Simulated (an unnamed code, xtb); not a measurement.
## Isomers of C3H7BBrF in order of energy

7 gas-phase structures of C3H7BBrF, found in a search over its isomers (lower ones may exist). Each was relaxed with GFN2-xTB; where two conformers were screened, the lower at r2SCAN-D4/def2-SVP is listed:

A. `C[C@H](Br)CBF`, a singlet
B. `C[C@@H](BF)CBr`, a singlet
C. a singlet given by its coordinates
D. `FBCCCBr`, a singlet
E. `CC(C)B(F)Br`, a singlet
F. a singlet given by its coordinates
G. `CCCB(F)Br`, a singlet

F (Å):

```yaml
atoms:
  - { symbol: C, position_ang: [0.9646, 1.9144, -0.6994] }
  - { symbol: C, position_ang: [1.2227, 2.6625, 0.5883] }
  - { symbol: C, position_ang: [2.4152, 3.5860, 0.5006] }
  - { symbol: B, position_ang: [0.8472, 1.9832, 1.9602] }
  - { symbol: Br, position_ang: [-0.4253, 3.8236, 0.9798] }
  - { symbol: F, position_ang: [0.0931, 0.8980, 1.9486] }
  - { symbol: H, position_ang: [0.0581, 1.3163, -0.6320] }
  - { symbol: H, position_ang: [0.8776, 2.5948, -1.5467] }
  - { symbol: H, position_ang: [1.8039, 1.2420, -0.8803] }
  - { symbol: H, position_ang: [2.5278, 4.1748, 1.4081] }
  - { symbol: H, position_ang: [2.3336, 4.2625, -0.3493] }
  - { symbol: H, position_ang: [3.3121, 2.9804, 0.3736] }
  - { symbol: H, position_ang: [1.2161, 2.3816, 2.9996] }
```

Close contacts (Å): C1–C2 1.51, C2–C3 1.51, C2–B4 1.58, C2–Br5 2.05, B4–Br5 2.44, B4–F6 1.32, C1–H7 1.09, C1–H8 1.09, C1–H9 1.09, C3–H10 1.09, C3–H11 1.09, C3–H12 1.09, B4–H13 1.17.

C (Å):

```xyz
13

C    -1.9198   -0.3344   -0.4065
C    -0.8690   -0.2432    0.6937
C     0.4069    0.4352    0.2435
B     1.7138    0.3951    1.1208
Br    1.3455   -0.6763   -1.1337
F     2.5850    1.3755    1.0032
H    -2.8229   -0.8050   -0.0267
H    -2.1778    0.6567   -0.7754
H    -1.5482   -0.9274   -1.2400
H    -1.2604    0.3483    1.5274
H    -0.6418   -1.2411    1.0751
H     0.1991    1.3737   -0.2713
H     1.9755   -0.4874    1.8465
```

Close contacts (Å): C1–C2 1.52, C2–C3 1.51, C3–B4 1.57, C3–Br5 2.00, B4–Br5 2.52, B4–F6 1.32, C1–H7 1.09, C1–H8 1.09, C1–H9 1.09, C2–H10 1.09, C2–H11 1.09, C3–H12 1.09, B4–H13 1.17.

Problem. Which do you expect lowest at r2SCAN-D4/def2-SVP, and how would the others follow?

Solution. Calculated order at r2SCAN-D4/def2-SVP: G (0.0), E (1.4), F (29.6), A (32.3), C (33.0), D (35.3), B (36.3) kcal/mol. Less than 1 kcal/mol parts A and C; D and B, so the order within those pairs means little.

Energies above the lowest of each column, in kcal/mol; the last columns are at PBE-D3(BJ)/def2-SVP geometries and were run for some of them only (a dash: not run or not comparable):

| structure | GFN2-xTB | HF/STO-3G | r2SCAN-D4/def2-SVP | PBE-D3(BJ)/def2-SVP | CCSD(T)/def2-SVP + ΔMP2/def2-TZVPP |
| --- | --- | --- | --- | --- | --- |
| G | 0.0 | 0.0 | 0.0 | 0.0 | 0.0 |
| E | 1.4 | 1.2 | 1.4 | 1.5 | 0.7 |
| F | 21.2 | 37.3 | 29.6 | – | – |
| A | 21.8 | 35.3 | 32.3 | – | – |
| C | 22.9 | 35.9 | 33.0 | – | – |
| D | 24.2 | 35.7 | 35.3 | – | – |
| B | 25.0 | 36.9 | 36.3 | – | – |

Every level run on G puts it lowest or level with the lowest. Flexible structures stand in one conformer each, not always the lowest. Frequencies (PBE-D3(BJ)/def2-SVP) were run for E, G alone. ΔMP2 is the change of the MP2 energy from the smaller to the larger basis.

Over these structures GFN2-xTB departs from r2SCAN-D4/def2-SVP by 4.2 kcal/mol on average once a common shift is removed. The r2SCAN-D4/def2-SVP energy: about 6.9 s on a shared host (unnamed code).

Hardware used for the timed runs behind this: 2 threads of AMD EPYC (Zen 3). The machines were shared, and the unnamed code was a development build.
